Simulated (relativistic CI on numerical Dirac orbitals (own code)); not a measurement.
Judd-Ofelt analysis for Bk6+

Computed by Dirac-Coulomb-Breit CI, separate exchange-only KLI orbitals for each configuration, a model potential for QED, valence Slater integrals scaled by 0.85 (own radial code, finite nucleus).

Configuration 5f5 alone, in intermediate coupling. Take Ω₂ = 4.35, Ω₄ = 0.73, Ω₆ = 4.06 (10⁻²⁰ cm²) and refractive index n = 1.84 as given. A_ED = 64π⁴e²ν³ n(n² + 2)²/[27h(2J + 1)] Σ Ω_λ |U^λ|², in Gaussian units with ν in cm⁻¹, and A_MD is n³ times the free-ion magnetic-dipole rate; a dash marks a rate that is forbidden or under 2 % of the level's free-ion decay.

Emitting level 6H°_11/2 at 15389 cm⁻¹ (radiative decay alone: multiphonon quenching in a host is left out, and the level can lie too high or too low):

| To | ν (cm⁻¹) | U² squared | U⁴ squared | U⁶ squared | Free-ion A(M1) (s⁻¹) |
| --- | --- | --- | --- | --- | --- |
| 6H°_5/2 | 15389 | 0.0000 | 0.0101 | 0.2805 | - |
| 6H°_7/2 | 9129 | 0.0820 | 0.1878 | 0.1128 | - |
| 6F°_5/2 | 4363 | 0.0000 | 0.0677 | 0.1508 | - |
| 6H°_9/2 | 3970 | 0.3031 | 0.2059 | 0.0000 | 5 |
| 6F°_3/2 | 3814 | 0.0000 | 0.2609 | 0.0366 | - |
| 6F°_1/2 | 2893 | 0.0000 | 0.0000 | 0.2568 | - |

Q: Give the rates, branching ratios and the radiative lifetime.

A: The rates are:

```tsv
To	λ (nm)	A_ED (s⁻¹)	A_MD (s⁻¹)	β (%)
6H°_5/2	650	1490	0	80.6
6H°_7/2	1095	259	0	14.0
6F°_5/2	2292	19.7	0	1.1
6H°_9/2	2519	32.9	31.2	3.5
6F°_3/2	2622	6.73	0	0.4
6F°_1/2	3457	9.02	0	0.5
```

τ_rad = 5.40e-04 s. Computed level positions enter as ν³, so measured ones would change the rates. For the strongest line (650 nm) and an assumed effective width Δλ = 13 nm (300 cm⁻¹), the Füchtbauer-Ladenburg formula σ = λ⁴A/(8πcn²Δλ) gives a peak emission cross-section of 0.82 × 10⁻²⁰ cm². The line to 6H°_9/2 has a large U² element and is therefore hypersensitive to the surroundings through Ω₂.

Cost: the calculation behind this took 0.18 s on one thread (processor not recorded).
